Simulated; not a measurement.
Consider the formal exchange of groups at a Ga–B bond: `C[BH][Ga]([NH2])[OH]` + `CN(C)CO` → `C[N](C)[Ga]([NH2])[OH]` + `CBCO`.

Program: an electronic-structure code. Geometries: PBE0-D4/def2-TZVP. ΔE: electronic, gas phase. CBS: MP2 limit from def2 TZ/QZ plus the TZ coupled-cluster correction, frozen cores. Functionals use def2-TZVPP. B3LYP here is the variant with VWN-RPA as its local correlation; programs differ in this. For Ga outer-core shells are correlated without core-valence functions, which leaves a few kJ/mol of doubt a bond. Scalar relativity is left out up to krypton. Each species was taken in one conformer, which may not be the lowest.

`C[BH][Ga]([NH2])[OH]`:

Z-matrix (Å, degrees):
```
C
B 1 1.551
H 1 1.106 2 102.7
H 1 1.091 2 116.6 3 -115.5
H 1 1.093 2 114.5 3 113.7
Ga 2 2.086 1 123.1 3 92.7
H 2 1.201 1 117.9 3 -83.9
O 6 1.803 2 118.1 1 69.3
N 6 1.825 2 128.1 1 -110.5
H 8 0.959 6 114.4 2 176.8
H 9 1.006 6 124.5 2 174.6
H 9 1.006 6 123.8 2 -0.1
```

`CN(C)CO`:

Cartesian coordinates in Å:
```
C -0.026 1.021 0.967
N 0.080 0.251 -0.253
C -1.182 0.170 -0.948
C 0.667 -1.044 -0.030
O 2.019 -0.943 0.320
H -0.310 2.049 0.734
H -0.778 0.605 1.661
H 0.938 1.034 1.476
H -1.538 1.176 -1.180
H -1.057 -0.371 -1.889
H -1.969 -0.337 -0.362
H 0.528 -1.631 -0.948
H 0.192 -1.590 0.802
H 2.435 -0.390 -0.351
```

`C[N](C)[Ga]([NH2])[OH]`:

Cartesian coordinates in Å:
```
C 1.311 0.824 0.750
N 0.178 -0.032 0.524
C -0.267 -0.712 1.708
Ga -0.612 -0.207 -1.105
N -0.047 0.703 -2.572
O -1.938 -1.377 -1.369
H 1.641 1.294 -0.180
H 2.168 0.263 1.152
H 1.085 1.627 1.468
H -0.556 -0.006 2.501
H 0.516 -1.364 2.125
H -1.138 -1.338 1.499
H -0.626 0.680 -3.396
H 0.402 1.599 -2.479
H -2.118 -1.954 -0.626
```

`CBCO`:

```xyz
11

C     1.119   -0.667   -0.940
B     0.272   -0.285    0.308
C    -0.937    0.686    0.218
O    -1.656    0.985    1.398
H     1.122   -1.756   -1.067
H     0.800   -0.208   -1.877
H     2.171   -0.407   -0.764
H     0.561   -0.756    1.381
H    -1.631    0.280   -0.540
H    -0.574    1.624   -0.238
H    -1.248    0.504    2.121
```

```csv
level,ΔE (kJ/mol),difference from CCSD(T)/CBS
PBE-D4,-59.2,6.6
r2SCAN-D4,-65.6,0.2
PBE0-D4,-62.1,3.7
B3LYP-D4,-66.2,-0.4
ωB97X-V,-63.0,2.8
ωB97M-V,-64.2,1.6
PBE0,-60.7,5.1
HF/def2-TZVPP,-68.3,-2.5
MP2/def2-TZVPP,-71.3,-5.5
SCS-MP2/def2-TZVPP,-69.7,-3.9
CCSD/def2-TZVPP,-66.5,-0.7
CCSD(T)/def2-TZVPP,-65.7,0.1
HF/def2-QZVPP,-69.7,-3.9
SCS-MP2/def2-QZVPP,-70.7,-4.9
HF/CBS(def2),-69.9,-4.1
MP2/CBS(def2),-71.4,-5.6
CCSD(T)/CBS,-65.8,0
```

Largest T1 diagnostic among the species: 0.013.

CCSD(T)/CBS has its own doubt, a few kJ/mol and more with outer-core shells, so smaller differences from it don't rank the levels.

Wall times of runs on species here (11 to 15 atoms): PBE-D4/def2-TZVPP single point (4 runs), 2.8 to 4.1 s each on 2 to 4 threads, plus one NVIDIA H100 GPU for one of the runs; B3LYP-D4/def2-TZVPP single point (4 runs), 4.4 to 8.5 s each on 2 to 4 threads, plus one NVIDIA H100 GPU for one of the runs; MP2/def2-QZVPP single point (4 runs), 4.6 to 35 s each on 2 to 4 threads, plus one NVIDIA H100 GPU for 2 of the runs; PBE0-D4/def2-TZVP vibrational analysis (3 runs), 43 s to 3.4 min each on 2 to 4 threads, plus one NVIDIA H100 GPU for one of the runs. They ran on various AMD EPYC, Arm Neoverse and Intel Xeon processors. The hosts and some GPUs were shared, and the program was a development build.
